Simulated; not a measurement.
`C#[C][Ga]([NH2])[SiH3]`. Total charge 0; spin multiplicity 1. Correlated methods include outer-core shells of Ga, which these sets cover unevenly. Scalar relativity is left out up to krypton.

```json
{"atom": "C1", "x (Å)": "-1.156", "y (Å)": "2.600", "z (Å)": "1.258"}
{"atom": "C2", "x (Å)": "-0.658", "y (Å)": "1.554", "z (Å)": "0.913"}
{"atom": "Ga3", "x (Å)": "0.101", "y (Å)": "-0.092", "z (Å)": "0.280"}
{"atom": "N4", "x (Å)": "0.884", "y (Å)": "-1.096", "z (Å)": "1.568"}
{"atom": "Si5", "x (Å)": "0.053", "y (Å)": "-0.806", "z (Å)": "-2.002"}
{"atom": "H6", "x (Å)": "-1.593", "y (Å)": "3.522", "z (Å)": "1.567"}
{"atom": "H7", "x (Å)": "1.325", "y (Å)": "-1.984", "z (Å)": "1.402"}
{"atom": "H8", "x (Å)": "0.924", "y (Å)": "-0.824", "z (Å)": "2.536"}
{"atom": "H9", "x (Å)": "0.788", "y (Å)": "0.158", "z (Å)": "-2.865"}
{"atom": "H10", "x (Å)": "-1.349", "y (Å)": "-0.887", "z (Å)": "-2.495"}
{"atom": "H11", "x (Å)": "0.681", "y (Å)": "-2.146", "z (Å)": "-2.162"}
```

Problem. Give the diagnostics of a CCSD(T)/def2-TZVPP run (frozen core, the Gaussian-basis code of the program). (Estimate.)

Solution. Computed: T1 = 0.0145, largest single amplitude 0.030, largest double 0.027, (T) share of the correlation energy 4.4 %, 10 CCSD cycles. The RHF solution is stable towards an unrestricted one. T1 lies under the customary mark of 0.02 for closed shells.
